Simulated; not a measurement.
The gradient vanishes at this geometry of [InH(NH2)]+.

```xyz
5

In     1.0239     0.0000    -0.2312
H      2.6368     0.0000    -0.5950
N     -0.8612     0.0000     0.1943
H     -1.5880     0.0000    -0.5173
H     -1.2115     0.0000     1.1492
```
Charge +1, spin multiplicity 1.

### Question
Minimum or saddle, according to PBE-D3(BJ)/def2-TZVP with def2 ECPs, restricted as run?

### Answer
First-order saddle, 330i cm⁻¹. Modes (cm⁻¹): 330i, 460, 488, 695, 752, 1480, 1988, 3475, 3589. The lowest imaginary mode moves mainly H4, H5, H2. Stepping along it and relaxing lowers the energy by 2.66 kJ/mol: the bonds are kept, in a shape that is bent, 171° (that point against this one: sorted bond angles differing by up to 9°), and the point group is then Cs (minimum). The finite-difference Hessian keeps the D3 coordination weights fixed.
